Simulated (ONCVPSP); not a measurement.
## Building the ONCV potential for cerium (Ce) (PBE, scalar-relativistic).

* Element: cerium
* Generator: ONCVPSP 4.0.1
* Type: optimised norm-conserving Vanderbilt (ONCV)
* Functional: PBE
* Relativity: scalar-relativistic
* Frozen core: [Kr]
* Valence charge: 22
* Reference configuration: 4d10 4f1 5s2 5p6 5d1 6s1 (charge +1)
* Partial waves: 5s+6s: rc 2.15 bohr, ncon 3, nbas 6, qcut 6 1/bohr, 2 projectors; 5p: rc 2.55 bohr, ncon 5, nbas 10, qcut 5.5 1/bohr, 1 projector; 4d+5d: rc 1.35 bohr, ncon 4, nbas 8, qcut 13.8 1/bohr, 2 projectors; 4f: rc 1.10 bohr, ncon 4, nbas 9, qcut 15.8 1/bohr, 2 projectors, debl 2.1 Ha
* Local potential: polynomial inside 0.95 bohr (lpopt 5, dvloc0 6 Ha)
* Core correction: Teter function, fcfact 5.75, rcfact 1.65

All-electron outer shells of the reference configuration (PBE, scalar-relativistic, ld1.x):

| shell | level (eV) | outermost node (bohr) | outermost maximum (bohr) |
| --- | --- | --- | --- |
| 4p | -216.98 | 0.33 | 0.62 |
| 4d | -116.41 | 0.31 | 0.66 |
| 5s | -46.49 | 0.75 | 1.37 |
| 5p | -29.11 | 0.81 | 1.55 |
| 4f | -11.28 | – | 0.71 |
| 5d | -8.56 | 0.92 | 2.12 |
| 6s | -8.49 | 1.81 | 3.54 |

Task: Estimate the cutoffs (Ha) at which the residual kinetic energy of the hardest occupied pseudo-wave falls to 1 and 0.1 mHa per electron.

Result: 100 Ha and 111 Ha.

Task: Does the potential have ghost states?

Result: Ghosts flagged at negative energy: s at -221.4 eV, p at -46.3 eV; no localised positive-energy state flagged. A true bound ghost makes a file unfit for plane-wave use.

Task: Which valence shell sets the plane-wave cutoff?

Result: 4f: 100 Ha for 1 mHa per electron, against 64 Ha for 4d.

Its largest configuration-test error is -12 meV (4d10 4f1 5s2 5p6 5d0 6s0). 1 of 4 tests not solved or not reliable.

Run time: the ONCVPSP run behind this needed 4.4 s (wall time) on one thread (processor not recorded).
